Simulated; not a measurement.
Reaction (ligand exchange at a B–N bond): `BN[SiH2]CO` + `CC=N` → `BN=CC` + `N[SiH2]CO`

Program: an electronic-structure code. Geometries: PBE0-D4/def2-TZVP. ΔE: electronic, gas phase. CBS: MP2 limit from def2 TZ/QZ plus the TZ coupled-cluster correction, frozen cores. Functionals use def2-TZVPP. One conformer a species, not always the lowest.

| species | B2PLYP energy (Eh) |
| --- | --- |
| `BN[SiH2]CO` | -487.08985 |
| `CC=N` | -133.88721 |
| `BN=CC` | -159.34043 |
| `N[SiH2]CO` | -461.63321 |

Work out ΔE.

ΔE = (-159.34043) + (-461.63321) − (-487.08985) − (-133.88721) = 0.00342 Eh = +9.0 kJ/mol. CCSD(T)/CBS gives +15.5 kJ/mol.

Largest T1 diagnostic among the species: 0.015.

From PBE to PBE0 (25 % exact exchange), in def2-TZVPP and without D4, ΔE moves by +8.1 kJ/mol. In def2-TZVPP, CCSD(T) changes the Hartree–Fock value by −11.2 kJ/mol (the triples alone add −2.0 kJ/mol) and MP2 changes it by −13.6 kJ/mol.

Wall-clock times of runs on species here: CCSD(T)/def2-TZVPP single point (4 runs), 12 s to 7.9 min each. They ran on 2 to 4 threads of various AMD EPYC and Arm Neoverse processors (where recorded). Some shared hosts; development build.
